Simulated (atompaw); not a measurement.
Eu (Z = 63): PAW (atompaw) pseudisation with LDA (PW92), scalar-relativistic reference atom.

```
Element                 : europium
Generator               : atompaw 4.2.0.5
Type                    : PAW
Functional              : LDA (PW92)
Relativity              : scalar-relativistic
Frozen core             : [Kr] 4d10
Valence charge          : 17
Reference configuration : 4f7 5s2 5p6 5d0 6s0 6p0 (charge +2)
Partial waves           : 5s (bound); 6s (bound, empty); 5p (bound); 6p (bound, empty); 5d (bound, empty); 5d channel at -0.65 Ry; 4f (bound); 4f channel at 2.45 Ry
Local potential         : bessel scheme, radius 2.00 bohr
Core correction         : smooth core density matched at 2.76 bohr
Augmentation charge     : gaussian compensation charge, radius 2.75 bohr; PAW radius 3.00 bohr; waves and projectors: bloechl
```

All-electron outer shells of the reference configuration (LDA (PW92), scalar-relativistic, ld1.x):

| shell | level (eV) | outermost node (bohr) | outermost maximum (bohr) |
| --- | --- | --- | --- |
| 4p | -271.25 | 0.30 | 0.55 |
| 4d | -148.21 | 0.27 | 0.57 |
| 5s | -58.47 | 0.67 | 1.23 |
| 5p | -37.47 | 0.72 | 1.39 |
| 4f | -16.44 | – | 0.60 |
| 6s | -13.97 | 1.64 | 3.14 |
| 5d | -13.78 | 0.82 | 2.00 |
| 6p | -9.76 | 1.94 | 3.84 |

Estimate the cutoffs (Ry, on a coarse ladder) from which the occupation-weighted sum of valence levels, in a spherical-Bessel basis at the reference potential, stays within 10 and 1 mRy of its value at 400 Ry.

30 Ry and 35 Ry.

Does the potential have ghost states?

No extra level below or beside the all-electron valence levels (s, p, d, f tested). The logarithmic derivative shows an extra or strongly shifted pseudo pole above the reference energy (d near 0.52 Ry).

Is the overlap operator S = 1 + Σ q|β⟩⟨β| positive definite (Bessel basis up to 400 Ry)?

Barely: its lowest eigenvalue is 0.011 (d channel).

Which valence shell sets the plane-wave cutoff?

4f: its level needs 30 Ry to come within 1 mRy, against 15 Ry for 5p.

Run time: the atompaw run behind this needed 8.3 s (wall time) on one thread (processor not recorded).
